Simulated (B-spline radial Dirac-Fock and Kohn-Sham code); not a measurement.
**Scattering functions of Fr³²⁺**

System: Fr³²⁺, [Kr] 4d10 4f9.

Input of the calculation (task.json; shells as n, l, electrons):

```json
{"items": [{
  "Z": 87,
  "q": 32,
  "cfg": [[1, 0, 2], [2, 0, 2], [2, 1, 6], [3, 0, 2], [3, 1, 6], [3, 2, 10], [4, 0, 2], [4, 1, 6], [4, 2, 10], [4, 3, 9]],
  "A": 223,
  "rrms": 5.6951,
  "do": ["scatter"],
  "s": [0.0, 0.08, 0.1, 0.12, 0.14, 0.17, 0.21, 0.26, 0.31, 0.38, 0.46, 0.56, 0.68, 0.83, 1.01, 1.23, 1.49, 1.82, 2.21, 2.69, 3.27, 3.97, 4.83],
  "pz": [0, 0.1, 0.2, 0.3, 0.4, 0.5, 0.6, 0.8, 1.0, 1.2, 1.4, 1.6, 1.8, 2.0, 2.5, 3.0, 4.0, 5.0, 7.0, 10.0, 15.0, 20.0, 30.0, 40.0, 60.0, 100.0],
  "hv_scatter": [2000, 5000, 17479.3, 20000, 30000, 50000, 200000, 1000000]
}]}
```

Command: `python xray_run.py task.json out`

Level of theory: relativistic Hartree-Fock (Dirac-Fock) wave functions, averaged over the configuration; an atomic code on a B-spline grid. f₀ is the Fourier transform of the spherical electron density, S the Waller-Hartree incoherent function, and s = sin θ/λ. The electron scattering factor follows from the Mott-Bethe formula f_e = 0.023934 Å⁻¹·(Z − f₀)/s².

| s (Å⁻¹) | f₀ | S | f_e (Å) |
| --- | --- | --- | --- |
| 0 | 55.000 | 0.000 | – |
| 0.08 | 54.786 | 0.155 | 120.469 |
| 0.1 | 54.667 | 0.242 | 77.387 |
| 0.12 | 54.521 | 0.347 | 53.983 |
| 0.14 | 54.349 | 0.471 | 39.870 |
| 0.17 | 54.045 | 0.691 | 27.292 |
| 0.21 | 53.553 | 1.044 | 18.153 |
| 0.26 | 52.805 | 1.577 | 12.107 |
| 0.31 | 51.919 | 2.202 | 8.737 |
| 0.38 | 50.468 | 3.212 | 6.055 |
| 0.46 | 48.552 | 4.524 | 4.349 |
| 0.56 | 45.856 | 6.327 | 3.140 |
| 0.68 | 42.336 | 8.621 | 2.312 |
| 0.83 | 37.786 | 11.511 | 1.710 |
| 1.01 | 32.543 | 14.820 | 1.278 |
| 1.23 | 26.992 | 18.491 | 0.949 |
| 1.49 | 22.014 | 22.323 | 0.701 |
| 1.82 | 17.932 | 26.576 | 0.499 |
| 2.21 | 15.129 | 30.861 | 0.352 |
| 2.69 | 12.819 | 35.066 | 0.245 |
| 3.27 | 10.385 | 38.799 | 0.171 |
| 3.97 | 7.918 | 42.007 | 0.120 |
| 4.83 | 5.999 | 44.840 | 0.083 |

f₀ starts at the number of electrons, 55, and has fallen to half at s ≈ 1.21 Å⁻¹. The sum of ⟨r²⟩ over the electrons is 4.544 bohr². For an ion f_e diverges as s goes to zero, because of the net charge.
